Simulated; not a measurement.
CHN, triplet, at a GFN2-xTB geometry (a higher spin typed on purpose: for a closed-shell molecule this is an excited state); BHLYP/cc-pVTZ.

Input for the program:
Input:
```yaml
crystal:
  periodic: [false, false, false]
  atoms:
    - {symbol: C, position_ang: [0.66865584, 0.14933588, -0.27516482]}
    - {symbol: N, position_ang: [-0.39826442, -0.09234702, 0.28452070]}
    - {symbol: H, position_ang: [-1.22408413, -0.24958612, -0.34065594]}
basis:
  gaussian:
    orbitals: cc-pVTZ
hamiltonian:
  xc: {name: BHLYP}
magnetization: {spin_polarized: true, initial_magnetization: 2}
```

The log (banner, timings and long lists left out):

```
Functional definition: BHLYP
468 factors; their error is unknown
mean field evaluation 1: about -2534.0601 eV, gradient 2.4e1 eV
mean field evaluation 2: about -2532.1005 eV, gradient 3.2e1 eV
mean field evaluation 4: about -2536.3574 eV, gradient 1.2e0 eV
mean field evaluation 8: about -2536.4034 eV, gradient 4.0e-2 eV
mean field evaluation 16: about -2536.4102 eV, gradient 4.7e-4 eV
mean field -2536.41023162 eV, -93.2113567713 hartree, gradient 2.0e-5 eV, S^2 2.024200; 1 other end points of the search recorded, 0 dependent functions left out
reference -2536.41034281 eV, -93.2113608574 hartree; 8, 6 occupied and 66, 68 virtual orbitals, 468 factors
Total energy: -2536.41034281 eV, -93.2113608574 hartree
```
